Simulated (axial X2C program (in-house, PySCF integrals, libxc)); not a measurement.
## DbH: bond constants with and without spin–orbit coupling

Calculated with an axial X2C code built on PySCF integrals. Spin-free means the one-electron spin-free X2C Hamiltonian; two-component (2c) means X2C with spin–orbit coupling and atomic mean-field two-electron Coulomb and Gaunt terms, so the difference of the two also holds small scalar two-electron terms. Basis: Db dyall-cv3z [15s16p12d9f4g], H dyall-v3z [6s2p1d] (cores contracted in-house); Gaussian nuclei, density fitting, unrestricted open shells. Masses: Db 268 u (mass number), H 1.008 u.

State, spin-free: M_S = 1, Λ = 0 (beyond evenly filled blocks: π+α, π-α); electrons by block: σα: 18, σβ: 18, π+α: 11, π+β: 10, π-α: 11, π-β: 10, δ+α: 5, δ+β: 5, δ-α: 5, δ-β: 5, φ+α: 2, φ+β: 2, φ-α: 2, φ-β: 2. Fragments: Db + H.

State, 2c: Ω = 2 (⟨Sz⟩ = -0.90, ⟨Lz⟩ = 2.90 at PBE0); electrons by block: 1/2: 29, -1/2: 28, 3/2: 16, -3/2: 15, 5/2: 7, -5/2: 7, 7/2: 2, -7/2: 2. Fragments: Db + H.

```json
{"Hamiltonian": "spin-free", "level": "PBE0", "Re (Å)": "1.783", "ωe (cm⁻¹)": "1824.6", "De (eV)": "2.48", "μ (D)": "-1.48"}
{"Hamiltonian": "spin-free", "level": "HF", "Re (Å)": "1.832", "ωe (cm⁻¹)": "1723.6", "De (eV)": "1.44", "μ (D)": "-1.40"}
{"Hamiltonian": "spin-free", "level": "MP2", "Re (Å)": "1.792", "ωe (cm⁻¹)": "1822.6", "De (eV)": "2.18", "μ (D)": "n/a"}
{"Hamiltonian": "spin-free", "level": "CCSD", "Re (Å)": "1.809", "ωe (cm⁻¹)": "1777.7", "De (eV)": "2.42", "μ (D)": "n/a"}
{"Hamiltonian": "spin-free", "level": "CCSD(T)", "Re (Å)": "1.807", "ωe (cm⁻¹)": "1781.1", "De (eV)": "2.46", "μ (D)": "n/a"}
{"Hamiltonian": "spin-free", "level": "BLYP", "Re (Å)": "1.800", "ωe (cm⁻¹)": "1754.8", "De (eV)": "2.63", "μ (D)": "-1.46"}
{"Hamiltonian": "2c", "level": "PBE0", "Re (Å)": "1.805", "ωe (cm⁻¹)": "1772.7", "De (eV)": "2.59", "μ (D)": "-0.93"}
{"Hamiltonian": "2c", "level": "HF", "Re (Å)": "1.827", "ωe (cm⁻¹)": "1798.5", "De (eV)": "2.39", "μ (D)": "-1.11"}
{"Hamiltonian": "2c", "level": "MP2", "Re (Å)": "1.827", "ωe (cm⁻¹)": "1779.9", "De (eV)": "2.54", "μ (D)": "n/a"}
{"Hamiltonian": "2c", "level": "CCSD", "Re (Å)": "1.839", "ωe (cm⁻¹)": "1729.0", "De (eV)": "2.75", "μ (D)": "n/a"}
{"Hamiltonian": "2c", "level": "CCSD(T)", "Re (Å)": "1.840", "ωe (cm⁻¹)": "1722.4", "De (eV)": "2.73", "μ (D)": "n/a"}
{"Hamiltonian": "2c", "level": "BLYP", "Re (Å)": "1.821", "ωe (cm⁻¹)": "1698.2", "De (eV)": "2.58", "μ (D)": "-1.04"}
```

Correlated methods: 6 electrons correlated (number of frozen shells: Db 6 s, 5 p, 3 d, 2 f; H none), 276 virtual spin orbitals or spinors in MP2, 90 natural virtuals in coupled cluster.

Dipoles are positive if H is the positive end.

Occupations by symmetry block were frozen at the best pattern of an incomplete PBE0 search. Dissociation energies refer to the lowest single-determinant-based atoms at the same level and basis. Density functionals use the spin component along the axis (collinear). CCSD and (T) use frozen natural virtuals with an MP2 correction for the truncation; (T) itself is uncorrected, so its De runs slightly low. PBE0 can misorder states that lie within some tenths of an eV, so this need not be the ground state of the molecule. The nearest other spin-free determinant of the search, M_S = 1, Λ = 3, lies 0.016 eV up at the distance of the search. Without a current term, density functionals place determinants with orbital angular momentum somewhat too high. With several unpaired electrons one determinant need not be a pure state. The T1 diagnostic is large, a sign of multireference character. With the outer-core shells frozen, correlated bond lengths of heavy atoms tend to come out a few hundredths of an ångström too long.

The spin-free and the 2c determinant differ in configuration, so the two halves of the table describe two states.

Rough cost a point (2c) on 1 thread(s) of a shared host, integrals apart: PBE0 1.1 s, HF 1.1 s, CCSD(T) 3 s, BLYP 0.4 s.

The whole task took 2.4 min on 1 thread of Arm Neoverse V2, on a shared host.
